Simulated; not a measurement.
The numbers below are computed, except where a source is named.
Species: U III. Configuration: [Rn] 5f4.

Level of theory: Dirac Kohn-Sham, PBEsol, spin-unpolarised, spherical densities, point nucleus; open shells are shared between the two j in proportion to 2j + 1 (a radial shooting solver on a logarithmic mesh with Libxc functionals).

Energy parts (hartree):
| part | energy |
|---|---|
| total | -28075.3202 |
| kinetic | 34453.6830 |
| electron-nucleus | -72500.1202 |
| Hartree | 10442.7515 |
| exchange-correlation | -471.6345 |

Orbitals (lengths in bohr, moments of r in powers of bohr; <r^-3> diverges for s and p1/2):
orbital,occ.,eigenvalue (hartree),<r^-3>,<r^2>,<r>,<1/r>,small-component weight
1s1/2,2,-4255.841,-,0.0002614,0.01364,123.0,1.28e-01
2s1/2,2,-795.0579,-,0.003853,0.05650,31.08,3.01e-02
2p1/2,2,-766.5074,-,0.002657,0.04577,30.96,3.02e-02
2p3/2,4,-625.8337,35320,0.003823,0.05600,22.78,2.55e-02
3s1/2,2,-200.9045,-,0.02494,0.1471,11.30,1.03e-02
3p1/2,2,-187.9664,-,0.02241,0.1383,11.19,1.03e-02
3p3/2,4,-155.5542,8758,0.02854,0.1567,9.028,8.89e-03
3d3/2,4,-135.1332,1559,0.02142,0.1351,8.933,8.78e-03
3d5/2,6,-128.5593,1200,0.02305,0.1405,8.497,8.44e-03
4s1/2,2,-51.40519,-,0.1157,0.3200,4.841,3.74e-03
4p1/2,2,-45.58598,-,0.1155,0.3184,4.726,3.64e-03
4p3/2,4,-37.13321,2309,0.1431,0.3550,3.981,3.11e-03
4d3/2,4,-27.88483,385.4,0.1426,0.3517,3.802,2.90e-03
4d5/2,6,-26.33116,288.6,0.1514,0.3627,3.649,2.77e-03
4f5/2,6,-14.17415,71.14,0.1453,0.3521,3.382,2.43e-03
4f7/2,8,-13.76946,66.58,0.1497,0.3576,3.324,2.38e-03
5s1/2,2,-11.66425,-,0.4987,0.6678,2.146,1.20e-03
5p1/2,2,-9.40881,-,0.5428,0.6951,2.032,1.11e-03
5p3/2,4,-7.40908,543.7,0.6742,0.7749,1.755,9.23e-04
5d3/2,4,-4.12128,74.50,0.8617,0.8707,1.530,7.28e-04
5d5/2,6,-3.82647,54.94,0.9197,0.8994,1.472,6.88e-04
5f5/2,1.71429,-0.50348,5.345,2.891,1.519,0.8938,2.78e-04
5f7/2,2.28571,-0.47504,4.811,3.108,1.571,0.8662,2.63e-04
6s1/2,2,-2.12781,-,2.472,1.488,0.8944,2.84e-04
6p1/2,2,-1.48904,-,3.130,1.669,0.7875,2.24e-04
6p3/2,4,-1.17399,81.98,4.087,1.907,0.6741,1.71e-04
6d3/2,0,-0.48975,5.834,8.916,2.788,0.4533,7.64e-05
6d5/2,0,-0.46714,4.192,9.643,2.901,0.4343,7.04e-05
7s1/2,0,-0.51512,-,14.44,3.601,0.3515,5.12e-05

The highest occupied level is 5f7/2 at -12.926 eV. The configuration is held as typed, so some empty levels lie below it. For comparison, the ionisation energy in NIST's Atomic Spectra Database is 19.8 eV (measured). In exact Kohn-Sham theory the highest level is minus the ionisation energy, but local and semilocal functionals leave it too shallow, through self-interaction and a potential that decays too fast; potentials with the right tail come closer.

Beside tabulated values, note that spin-unpolarised runs miss the spin-polarisation part of the exchange energy of open shells.

Time and hardware: the calculation behind this took 0.3 s of wall time on one thread (processor not recorded).
